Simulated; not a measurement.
Reactions of C4H11GaO (`C[C](C)([GaH2])CO`).

Isolated molecules relaxed with PBE0-D4/def2-TZVP; ΔE leaves out vibrations. CCSD(T)/CBS is the MP2 limit (def2-TZVPP, def2-QZVPP) plus CCSD(T) − MP2 in def2-TZVPP, frozen cores. This one scheme is used for every species. def2 core potentials past Kr. For Ga, I, Se outer-core shells are correlated without core-valence functions, which leaves a few kJ/mol of doubt a bond. Scalar relativity is left out up to krypton. Each species was taken in one conformer, which may not be the lowest. Close contacts that the SMILES don't draw, and that count in the energies: O···Ga 2.22 Å in `C[C](C)([GaH2])CO`; Ga···O 2.10 Å in `[CH3][Al]([OH])[Se][GaH2]`.

Order these by ΔE at CCSD(T)/CBS, lowest first. (An estimate is asked.)
A. `C[C](C)([GaH2])CO` + H–F → `[F][GaH2]` + `CC(C)CO`
B. `C[C](C)([GaH2])CO` + `[CH3][Al]([OH])[SeH]` → `[CH3][Al]([OH])[Se][GaH2]` + `CC(C)CO`
C. `C[C](C)([GaH2])CO` + `N=CO` → `O/C=[N]/[GaH2]` + `CC(C)CO`
D. `C[C](C)([GaH2])CO` + `BO` → `B[O][GaH2]` + `CC(C)CO`
E. `C[C](C)([GaH2])CO` + `CBO` → `O[BH][GaH2]` + `CC(C)(C)CO`
F. `C[C](C)([GaH2])CO` + `C=O` → `O=CCO` + `C[CH](C)[GaH2]`
G. `C[C](C)([GaH2])CO` + acetone → `C[C](=O)[GaH2]` + `CC(C)(C)CO`
H. `C[C](C)([GaH2])CO` + HI → `[GaH2][I]` + `CC(C)CO`

B (-1.54 eV), H (-1.42 eV), A (-0.91 eV), D (-0.56 eV), C (-0.33 eV), F (+0.03 eV), G (+0.45 eV), E (+0.75 eV).

Largest T1 diagnostic: 0.017, for `C[C](=O)[GaH2]`.

Wall-clock times of runs on species here (2 to 18 atoms): PBE0-D4/def2-TZVPP single point (20 runs), 0.15 to 7.5 s each on 2 to 4 threads, plus one NVIDIA H100 GPU for 3 of the runs; PBE0-D4/def2-TZVP vibrational analysis (17 runs), 1.2 s to 3.2 min each on 2 to 4 threads, plus one NVIDIA H100 GPU for one of the runs. They ran on various AMD EPYC, Arm Neoverse and Intel Xeon processors (where recorded). Some hosts and some GPUs were shared, and the program was a development build.
